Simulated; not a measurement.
Gas-phase electronic energies from the program, PBE0-D4/def2-TZVP geometries. CBS: MP2 limit from def2 TZ/QZ plus the TZ coupled-cluster correction, frozen cores. Functionals use def2-TZVPP. B3LYP here is the variant with VWN-RPA as its local correlation; programs differ in this. For Se outer-core shells are correlated without core-valence functions, which leaves a few kJ/mol of doubt a bond. Scalar relativity is left out up to krypton. One conformer a species, not always the lowest. Close contacts that the SMILES don't draw, and that count in the energies: H···Al 2.01 Å in `[AlH2][SiH2][SiH2][SiH3]`.

`C#C[Se][SiH3]` + `C[SiH2][SiH2][AlH2]` → `[AlH2][SiH2][SiH2][SiH3]` + `C#C[Se]C`  (redistribution)

| level | ΔE (kJ/mol) | difference from CCSD(T)/CBS |
| --- | --- | --- |
| PBE-D4 | 57.8 | -19.6 |
| r2SCAN-D4 | 69.2 | -8.2 |
| ωB97M-V | 77.7 | 0.3 |
| PBE | 61.8 | -15.6 |
| r2SCAN | 70.0 | -7.4 |
| B3LYP | 82.3 | 4.9 |
| MP2/def2-TZVPP | 81.8 | 4.4 |
| SCS-MP2/def2-TZVPP | 84.0 | 6.6 |
| MP2/def2-QZVPP | 84.1 | 6.7 |
| SCS-MP2/def2-QZVPP | 86.2 | 8.8 |
| CCSD(T)/CBS | 77.4 | 0 |

Largest T1 diagnostic among the species: 0.014.

In def2-TZVPP, CCSD(T) changes the Hartree–Fock value by −32.4 kJ/mol (the triples alone add −5.2 kJ/mol) and MP2 changes it by −24.1 kJ/mol. From PBE to PBE0 (25 % exact exchange), in def2-TZVPP and without D4, ΔE moves by +6.8 kJ/mol. The D4 term adds −6.8 kJ/mol with B3LYP and −3.5 kJ/mol with PBE0; it sums over pairs of atoms, weighted by their polarisabilities, and B3LYP, whose exchange is more repulsive, gets the larger term.

CCSD(T)/CBS has its own doubt, a few kJ/mol and more with outer-core shells, so smaller differences from it don't rank the levels.

Wall-clock times of runs on species here (8 to 13 atoms): PBE-D4/def2-TZVPP single point (4 runs), 2.8 to 3.8 s each; r2SCAN-D4/def2-TZVPP single point (4 runs), 5.5 to 8 s each; B97M-V/def2-TZVPP single point (3 runs), 11 to 14 s each; PBE0-D4/def2-TZVP relaxation (4 runs), 22 to 46 s each; MP2/def2-QZVPP single point (4 runs), 21 to 34 s each; PBE0-D4/def2-TZVP vibrational analysis (3 runs), 2.3 to 4 min each. They ran on 2 to 4 threads of Arm Neoverse V1 or Arm Neoverse V2. The hosts were shared, and the program was a development build.
